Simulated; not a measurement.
`COC(Cl)I` + H₂O → `OC(Cl)I` + CH₃OH at 298.15 K and 1 bar (formal hydrolysis of a C–O bond).

Gas-phase electronic energies from the program, PBE0-D4/def2-TZVP geometries. CCSD(T)/CBS is the MP2 limit (def2-TZVPP, def2-QZVPP) plus CCSD(T) − MP2 in def2-TZVPP, frozen cores. This one scheme is used for every species. def2 core potentials past Kr. For I outer-core shells are correlated without core-valence functions, which leaves a few kJ/mol of doubt a bond. One conformer a species, not always the lowest.

```tsv
species	CCSD(T)/CBS energy (Eh)	H − E (kJ/mol)	S (J/(mol·K))
`COC(Cl)I`	-910.87679	179.0	351.7
H₂O	-76.37941	66.4	188.7
`OC(Cl)I`	-871.63413	102.1	318.5
CH₃OH	-115.61712	146.3	238.2
```

H − E and S are ideal-gas, rigid-rotor, harmonic terms from PBE0-D4/def2-TZVP, for one conformer and one mirror image of each species. 1 Eh = 2625.50 kJ/mol, R = 8.31446 J/(mol·K).

Task: By hand: ΔE, ΔH, ΔS and ΔG.

Result: ΔE = (-871.63413) + (-115.61712) − (-910.87679) − (-76.37941) = 0.00495 Eh = 13.0 kJ/mol. Δ(H − E) = 102.1 + 146.3 − 179.0 − 66.4 = 3.0, so ΔH = 16.0 kJ/mol. ΔS = 318.5 + 238.2 − 351.7 − 188.7 = 16.3 J/(mol·K). ΔG = 16.0 − 298.15 × (16.3)/1000 = 11.1 kJ/mol.

Task: By hand: the equilibrium constant, and the temperature at which ΔG would vanish if ΔH and ΔS stayed fixed.

Result: log₁₀ K = −ΔG/(RT ln 10) = -1.9. ΔG = 0 at ΔH/ΔS = 982 K, though so small a ΔS makes that figure unsure.

ΔH outweighs TΔS. A doubt of 5 kJ/mol in ΔE shifts log₁₀ K by 0.9 here. Other conformers and mirror images would add mixing entropy, several J/(mol·K) or more a flexible species. These are equilibria of isolated gas molecules and say nothing of rates. Largest T1 diagnostic: 0.010 (customary marks: 0.02 for closed shells, 0.045 for open ones).

Wall-clock times of runs on species here (3 to 9 atoms): PBE0-D4/def2-TZVPP single point (4 runs), 0.2 to 3.7 s each on 2 to 4 threads; PBE0-D4/def2-TZVP relaxation (4 runs), 0.8 to 36 s each on 2 to 4 threads; CCSD(T)/def2-QZVPP single point (2 runs), 1.4 to 87 s each on 2 threads; PBE0-D4/def2-TZVP vibrational analysis (4 runs), 0.8 s to 2.7 min each on 2 to 4 threads. The processor was Arm Neoverse V1 (where recorded). Some hosts were shared, and the program was a development build.
